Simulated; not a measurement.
Task: The radon ion Rn71+, 15 electrons, occupied as [Ne] 3s2 3p3. Method: non-relativistic Kohn-Sham, LDA (Slater exchange, Perdew-Wang correlation), spin-unpolarised, spherical densities, point nucleus; relativity is left out, which matters for an element this heavy; computed with a radial shooting solver on a logarithmic mesh with Libxc functionals. Some entries of the table are withheld. Estimate them.

| orbital | occ. | eigenvalue (eV) | r(max) (bohr) |
|---|---|---|---|
| 1s | 2 | -93351.04 | (1) |
| 2s | 2 | -20738.23 | 0.06296 |
| 2p | 6 | -20296.43 | (2) |
| 3s | 2 | -8616.218 | 0.1633 |
| 3p | 3 | (3) | 0.1522 |

Result: 
(1) 1s r(max) (bohr): 0.01168
(2) 2p r(max) (bohr): 0.04872
(3) 3p eigenvalue (eV): -8447.905

Run time: the run behind this took 0.04 s of wall time on one thread (processor not recorded).
